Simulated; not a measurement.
Coupled-cluster diagnostics for Mo(C6H5CCH)(CO)3 (C11H6MoO3).

Geometry of the singlet (PBE-D4/def2-SVP):

Cartesian coordinates in Å:
```
Mo 0.269 0.753 0.496
C -0.299 -1.336 -0.492
C -0.100 -2.651 0.024
C 0.063 -3.795 0.432
C -1.503 -0.607 -0.224
C -1.716 0.693 -0.790
C -0.703 1.297 -1.575
C 0.518 0.590 -1.848
C 0.730 -0.694 -1.291
H 0.216 -4.796 0.811
H -2.274 -1.068 0.409
H -2.648 1.232 -0.577
H -0.850 2.308 -1.979
H 1.302 1.061 -2.455
H 1.671 -1.230 -1.471
C -0.608 1.078 2.234
O -1.154 1.255 3.252
C 1.046 2.556 0.670
O 1.498 3.631 0.741
C 1.815 0.077 1.523
O 2.727 -0.354 2.111
```

In the def2 sets Mo takes a core potential; there is no spin–orbit coupling. Correlated methods freeze 14 core orbitals; core or outer-core shells of Mo are correlated, in sets that lack core-valence functions.

Estimate the CCSD(T) correlation energy, the shares of MP2 and (T), T1 and the reference's ⟨S²⟩ for: charge 0, singlet, own geometry in def2-SVP; and the rough time on 2 threads of AMD EPYC 7R13 on a shared host and a share (18 GiB) of an NVIDIA H100 80GB HBM3.


```
                          state     basis  correlation (eV)  MP2 share (%)  (T) share (%)     T1  ⟨S²⟩ (pure)  wall time
charge 0, singlet, own geometry  def2-SVP           -68.469           97.2            5.2  0.020  0.00 (0.00)       16 s
```
Customary marks for T1 are 0.02 (closed shells), 0.045 (open shells) and about 0.05 (3d metals). T1 exceeds 0.02 in 1 of 1 rows and 0.045 in 0; the higher it lies, the less the single-reference result can be trusted.
